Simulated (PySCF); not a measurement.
PySCF input (M06-2X/def2-TZVPD):

```python
from pyscf import gto, scf, dft

mol = gto.M(
    atom='''
    F     0.66129131    0.55969475   -0.91586189
    H     0.63578828    0.50609220   -1.85111092
    O    -0.64788078   -0.54862392    0.88881943
    H    -0.09629522   -1.12242228    1.45431959
    H    -0.13496538   -0.11661944    0.11449407
    H    -1.17310316    0.08468821    1.41449881
    ''',
    basis='def2-tzvpd',
    charge=1,
    spin=0,
    verbose=4,
)

mf = dft.RKS(mol, xc='m062x').density_fit(auxbasis='def2-universal-jkfit')
mf.grids.level = 4
mf.conv_tol = 1e-9
mf.max_cycle = 100
mf.max_memory = 1500
mf.kernel()
if not mf.converged:
    mf = mf.newton()
    mf.kernel(mf.make_rdm1())
mf.analyze()
```

Output:

```
PySCF version 2.14.0

[INPUT] verbose = 4
[INPUT] num. atoms = 6
[INPUT] num. electrons = 20
[INPUT] charge = 1
[INPUT] spin (= nelec alpha-beta = 2S) = 0
[INPUT] symmetry False subgroup None
[INPUT] Mole.unit = angstrom
[INPUT] Symbol           X                Y                Z      unit          X                Y                Z       unit  Magmom
[INPUT]  1 F      0.661291310000   0.559694750000  -0.915861890000 AA    1.249659464455   1.057669790857  -1.730728140027 Bohr   0.0
[INPUT]  2 H      0.635788280000   0.506092200000  -1.851110920000 AA    1.201465722408   0.956375651779  -3.498092664992 Bohr   0.0
[INPUT]  3 O     -0.647880780000  -0.548623920000   0.888819430000 AA   -1.224317235570  -1.036748954185   1.679625296892 Bohr   0.0
[INPUT]  4 H     -0.096295220000  -1.122422280000   1.454319590000 AA   -0.181971592905  -2.121070705310   2.748265722690 Bohr   0.0
[INPUT]  5 H     -0.134965380000  -0.116619440000   0.114494070000 AA   -0.255047604498  -0.220378802400   0.216362435187 Bohr   0.0
[INPUT]  6 H     -1.173103160000   0.084688210000   1.414498810000 AA   -2.216843688262   0.160037522880   2.673015354423 Bohr   0.0

nuclear repulsion = 42.4083304272941
number of shells = 48
number of NR pGTOs = 154
number of NR cGTOs = 116
basis = def2-tzvpd
ecp = {}

******** <class 'pyscf.df.df_jk.DFRKS'> ********
method = DFRKS
initial guess = minao
damping factor = 0
level_shift factor = 0
DIIS = <class 'pyscf.scf.diis.CDIIS'>
diis_start_cycle = 1
diis_space = 8
diis_damp = 0
SCF conv_tol = 1e-09
SCF conv_tol_grad = None
SCF max_cycles = 100
direct_scf = False
XC library pyscf.dft.libxc version 7.1.2
    S. Lehtola, C. Steigemann, M. J. T. Oliveira, and M. A. L. Marques,  SoftwareX 7, 1–5 (2018)
XC functionals = m062x
    Y. Zhao and D. G. Truhlar,  Theor. Chem. Acc. 120, 215 (2008)
    Y. Zhao and D. G. Truhlar,  Theor. Chem. Acc. 120, 215 (2008)
radial grids:
    Treutler-Ahlrichs [JCP 102, 346 (1995); DOI:10.1063/1.469408] (M4) radial grids

becke partition: Becke, JCP 88, 2547 (1988); DOI:10.1063/1.454033
pruning grids: <function nwchem_prune>
grids dens level: 4
symmetrized grids: False
atomic radii adjust function: <function treutler_atomic_radii_adjust>
small_rho_cutoff = 0
Set gradient conv threshold to 3.16228e-05
Initial guess from minao.
tot grids = 119928
******** <class 'pyscf.df.df.DF'> ********
auxbasis = def2-universal-jkfit
init E= -177.464503453893
  HOMO = -0.499731875460249  LUMO = -0.0293300379675595  gap/eV = 12.80029
cycle= 1 E= -177.151096256535  delta_E= 0.313  |g|= 0.444  |ddm|= 1.23
  HOMO = -0.702970743280489  LUMO = -0.204320367763549  gap/eV = 13.56897
cycle= 2 E= -177.166013638019  delta_E= -0.0149  |g|= 0.377  |ddm|= 0.386
  HOMO = -0.780074836725453  LUMO = -0.20853869105874  gap/eV = 15.55229
cycle= 3 E= -177.184688590177  delta_E= -0.0187  |g|= 0.0545  |ddm|= 0.157
  HOMO = -0.76731045800364  LUMO = -0.204759156275698  gap/eV = 15.30780
cycle= 4 E= -177.185068696671  delta_E= -0.00038  |g|= 0.00817  |ddm|= 0.0251
  HOMO = -0.768423330548315  LUMO = -0.204181209473967  gap/eV = 15.35381
cycle= 5 E= -177.185076241821  delta_E= -7.55e-06  |g|= 0.00489  |ddm|= 0.00627
  HOMO = -0.767925877219724  LUMO = -0.204296577695507  gap/eV = 15.33713
cycle= 6 E= -177.185079754295  delta_E= -3.51e-06  |g|= 0.000408  |ddm|= 0.00192
  HOMO = -0.767965698888682  LUMO = -0.204287087278311  gap/eV = 15.33848
cycle= 7 E= -177.18507980376  delta_E= -4.95e-08  |g|= 4.87e-05  |ddm|= 0.000532
  HOMO = -0.767977399118316  LUMO = -0.204288159057789  gap/eV = 15.33877
cycle= 8 E= -177.185079804731  delta_E= -9.72e-10  |g|= 1.17e-05  |ddm|= 9.06e-05
  HOMO = -0.767979186867273  LUMO = -0.204288133743858  gap/eV = 15.33881
Extra cycle  E= -177.185079804761  delta_E= -3e-11  |g|= 3.7e-06  |ddm|= 1.1e-05
converged SCF energy = -177.185079804761
**** SCF Summaries ****
Total Energy =                        -177.185079804761415
Nuclear Repulsion Energy =              42.408330427294104
One-electron Energy =                 -323.644857581218560
Two-electron Energy =                  104.051447349163055
Two-electron Coulomb Energy =          124.235615437779828
DFT Exchange-Correlation Energy =      -20.184168088616776
HOMO-LUMO gap [eV] =                    15.338814842561561
**** MO energy ****
MO #1   energy= -25.492098636448   occ= 2
MO #2   energy= -20.0000195035176  occ= 2
MO #3   energy= -1.59718239545085  occ= 2
MO #4   energy= -1.51675404588699  occ= 2
MO #5   energy= -0.981935291212589 occ= 2
MO #6   energy= -0.969638266764241 occ= 2
MO #7   energy= -0.883505249073863 occ= 2
MO #8   energy= -0.782513172563504 occ= 2
MO #9   energy= -0.768390855576521 occ= 2
MO #10  energy= -0.767979186867273 occ= 2
MO #11  energy= -0.204288133743858 occ= 0
MO #12  energy= -0.149836635118029 occ= 0
MO #13  energy= -0.132962955209957 occ= 0
MO #14  energy= -0.103141206734567 occ= 0
MO #15  energy= -0.0848281288488191 occ= 0
MO #16  energy= -0.0732664548047739 occ= 0
MO #17  energy= -0.0487253658791732 occ= 0
MO #18  energy= -0.0322868731516301 occ= 0
MO #19  energy= -0.0241951777264986 occ= 0
MO #20  energy= 0.00289424490848758 occ= 0
MO #21  energy= 0.0097059304465367 occ= 0
MO #22  energy= 0.0113636183340451 occ= 0
MO #23  energy= 0.0488878460406682 occ= 0
MO #24  energy= 0.0634866746234094 occ= 0
MO #25  energy= 0.0778852189206086 occ= 0
MO #26  energy= 0.0923597274429208 occ= 0
MO #27  energy= 0.0929340676698411 occ= 0
MO #28  energy= 0.125145234358126  occ= 0
MO #29  energy= 0.130135237174645  occ= 0
MO #30  energy= 0.143096535495517  occ= 0
MO #31  energy= 0.144591239433316  occ= 0
MO #32  energy= 0.149309588118526  occ= 0
MO #33  energy= 0.178431014397266  occ= 0
MO #34  energy= 0.217315060179259  occ= 0
MO #35  energy= 0.259161156477541  occ= 0
MO #36  energy= 0.273227053886278  occ= 0
MO #37  energy= 0.285307889536225  occ= 0
MO #38  energy= 0.299099734205049  occ= 0
MO #39  energy= 0.35387327344247   occ= 0
MO #40  energy= 0.391002928415915  occ= 0
MO #41  energy= 0.392979184463509  occ= 0
MO #42  energy= 0.407537158262216  occ= 0
MO #43  energy= 0.441951607600472  occ= 0
MO #44  energy= 0.481209311524927  occ= 0
MO #45  energy= 0.499206147689586  occ= 0
MO #46  energy= 0.520468831357674  occ= 0
MO #47  energy= 0.532559951405718  occ= 0
MO #48  energy= 0.588878386823303  occ= 0
MO #49  energy= 0.630929302411061  occ= 0
MO #50  energy= 0.671372332756031  occ= 0
MO #51  energy= 0.705584225064663  occ= 0
MO #52  energy= 0.728320311322002  occ= 0
MO #53  energy= 0.792534482350955  occ= 0
MO #54  energy= 0.844635383246741  occ= 0
MO #55  energy= 0.96408203197354   occ= 0
MO #56  energy= 1.03935589119821   occ= 0
MO #57  energy= 1.33642215043543   occ= 0
MO #58  energy= 1.34107493531219   occ= 0
MO #59  energy= 1.41597631264107   occ= 0
MO #60  energy= 1.4357309293342    occ= 0
MO #61  energy= 1.44914085868412   occ= 0
MO #62  energy= 1.52817883382395   occ= 0
MO #63  energy= 1.60228983294689   occ= 0
MO #64  energy= 1.68982186915049   occ= 0
MO #65  energy= 1.69067414172364   occ= 0
MO #66  energy= 1.78634714297874   occ= 0
MO #67  energy= 1.81899808101918   occ= 0
MO #68  energy= 1.88416562821694   occ= 0
MO #69  energy= 2.071090969727     occ= 0
MO #70  energy= 2.07948337303317   occ= 0
MO #71  energy= 2.11159058695757   occ= 0
MO #72  energy= 2.14759787214693   occ= 0
MO #73  energy= 2.23258352521531   occ= 0
MO #74  energy= 2.26892357174781   occ= 0
MO #75  energy= 2.29403884041056   occ= 0
MO #76  energy= 2.47580343396417   occ= 0
MO #77  energy= 2.52293640445779   occ= 0
MO #78  energy= 2.52709960901198   occ= 0
MO #79  energy= 2.55643154358744   occ= 0
MO #80  energy= 2.58173582208054   occ= 0
MO #81  energy= 2.78883554957371   occ= 0
MO #82  energy= 2.86194938053971   occ= 0
MO #83  energy= 2.94181572116346   occ= 0
MO #84  energy= 3.25529293365518   occ= 0
MO #85  energy= 3.27773385888718   occ= 0
MO #86  energy= 3.49413942031381   occ= 0
MO #87  energy= 3.59463753450407   occ= 0
MO #88  energy= 3.69986710255679   occ= 0
MO #89  energy= 4.20071708647263   occ= 0
MO #90  energy= 4.38679797505102   occ= 0
MO #91  energy= 4.9727057727514    occ= 0
MO #92  energy= 5.13982923805987   occ= 0
MO #93  energy= 5.13989599029001   occ= 0
MO #94  energy= 5.23228313335436   occ= 0
MO #95  energy= 5.59078316130784   occ= 0
MO #96  energy= 5.61148139189889   occ= 0
MO #97  energy= 5.99384131202024   occ= 0
MO #98  energy= 6.17738111571669   occ= 0
MO #99  energy= 6.20372145602968   occ= 0
MO #100 energy= 6.57400493076631   occ= 0
MO #101 energy= 6.60771367864388   occ= 0
MO #102 energy= 6.66621398475402   occ= 0
MO #103 energy= 6.67170611773613   occ= 0
MO #104 energy= 6.70223606026943   occ= 0
MO #105 energy= 6.7302762475331    occ= 0
MO #106 energy= 6.80693142242808   occ= 0
MO #107 energy= 6.85522764688056   occ= 0
MO #108 energy= 7.09139992447278   occ= 0
MO #109 energy= 7.28482627231834   occ= 0
MO #110 energy= 8.24658246476398   occ= 0
MO #111 energy= 8.25002232448416   occ= 0
MO #112 energy= 8.33283007329069   occ= 0
MO #113 energy= 8.5932829830607    occ= 0
MO #114 energy= 8.86710728069701   occ= 0
MO #115 energy= 43.7131451024481   occ= 0
MO #116 energy= 57.0841719598046   occ= 0
 ** Mulliken pop on meta-lowdin orthogonal AOs  **
 ** Mulliken pop  **
pop of  0 F 1s            1.99999
pop of  0 F 2s            1.81182
pop of  0 F 3s            0.00284
pop of  0 F 4s            0.00093
pop of  0 F 5s            0.00043
pop of  0 F 6s            0.00022
pop of  0 F 2px           1.97011
pop of  0 F 2py           1.97574
pop of  0 F 2pz           1.61018
pop of  0 F 3px           0.00064
pop of  0 F 3py           0.00056
pop of  0 F 3pz           0.00249
pop of  0 F 4px           0.00096
pop of  0 F 4py           0.00091
pop of  0 F 4pz           0.00232
pop of  0 F 5px           0.00047
pop of  0 F 5py           0.00049
pop of  0 F 5pz           0.00024
pop of  0 F 3dxy          0.00040
pop of  0 F 3dyz          0.00089
pop of  0 F 3dz^2         0.00440
pop of  0 F 3dxz          0.00086
pop of  0 F 3dx2-y2       0.00035
pop of  0 F 4dxy          0.00018
pop of  0 F 4dyz          0.00017
pop of  0 F 4dz^2         0.00051
pop of  0 F 4dxz          0.00018
pop of  0 F 4dx2-y2       0.00023
pop of  0 F 5dxy          0.00007
pop of  0 F 5dyz          0.00007
pop of  0 F 5dz^2         0.00035
pop of  0 F 5dxz          0.00008
pop of  0 F 5dx2-y2       0.00017
pop of  0 F 4f-3          0.00000
pop of  0 F 4f-2          0.00000
pop of  0 F 4f-1          0.00008
pop of  0 F 4f+0          0.00043
pop of  0 F 4f+1          0.00008
pop of  0 F 4f+2          0.00000
pop of  0 F 4f+3          0.00000
pop of  1 H 1s            0.48241
pop of  1 H 2s            0.01141
pop of  1 H 3s            0.00823
pop of  1 H 2px           0.00130
pop of  1 H 2py           0.00129
pop of  1 H 2pz           0.00097
pop of  1 H 3px           0.00055
pop of  1 H 3py           0.00051
pop of  1 H 3pz           0.00043
pop of  2 O 1s            1.99998
pop of  2 O 2s            1.51303
pop of  2 O 3s            0.00094
pop of  2 O 4s            0.00131
pop of  2 O 5s            0.00025
pop of  2 O 6s            0.00003
pop of  2 O 2px           1.67244
pop of  2 O 2py           1.63173
pop of  2 O 2pz           1.56019
pop of  2 O 3px           0.00322
pop of  2 O 3py           0.00367
pop of  2 O 3pz           0.00380
pop of  2 O 4px           0.00134
pop of  2 O 4py           0.00133
pop of  2 O 4pz           0.00161
pop of  2 O 5px           0.00024
pop of  2 O 5py           0.00022
pop of  2 O 5pz           0.00036
pop of  2 O 3dxy          0.00307
pop of  2 O 3dyz          0.00325
pop of  2 O 3dz^2         0.00034
pop of  2 O 3dxz          0.00324
pop of  2 O 3dx2-y2       0.00091
pop of  2 O 4dxy          0.00017
pop of  2 O 4dyz          0.00011
pop of  2 O 4dz^2         0.00019
pop of  2 O 4dxz          0.00013
pop of  2 O 4dx2-y2       0.00020
pop of  2 O 5dxy          0.00033
pop of  2 O 5dyz          0.00047
pop of  2 O 5dz^2         0.00021
pop of  2 O 5dxz          0.00043
pop of  2 O 5dx2-y2       0.00005
pop of  2 O 4f-3          0.00014
pop of  2 O 4f-2          0.00090
pop of  2 O 4f-1          0.00014
pop of  2 O 4f+0          0.00010
pop of  2 O 4f+1          0.00018
pop of  2 O 4f+2          0.00003
pop of  2 O 4f+3          0.00021
pop of  3 H 1s            0.53800
pop of  3 H 2s            0.00757
pop of  3 H 3s            0.00690
pop of  3 H 2px           0.00081
pop of  3 H 2py           0.00166
pop of  3 H 2pz           0.00074
pop of  3 H 3px           0.00111
pop of  3 H 3py           0.00092
pop of  3 H 3pz           0.00144
pop of  4 H 1s            0.55570
pop of  4 H 2s            0.00516
pop of  4 H 3s            0.00464
pop of  4 H 2px           0.00081
pop of  4 H 2py           0.00075
pop of  4 H 2pz           0.00238
pop of  4 H 3px           0.00119
pop of  4 H 3py           0.00140
pop of  4 H 3pz           0.00118
pop of  5 H 1s            0.53800
pop of  5 H 2s            0.00757
pop of  5 H 3s            0.00690
pop of  5 H 2px           0.00158
pop of  5 H 2py           0.00094
pop of  5 H 2pz           0.00068
pop of  5 H 3px           0.00087
pop of  5 H 3py           0.00110
pop of  5 H 3pz           0.00151
 ** Mulliken atomic charges  **
charge of    0F =     -0.39087
charge of    1H =      0.49289
charge of    2O =     -0.41051
charge of    3H =      0.44084
charge of    4H =      0.42679
charge of    5H =      0.44085

WARN: System has nonzero charge 1; the dipole moment is origin-dependent.
Location of origin: [0. 0. 0.]

Dipole moment(X, Y, Z, Debye): -1.27428, -1.07644,  1.82667
```
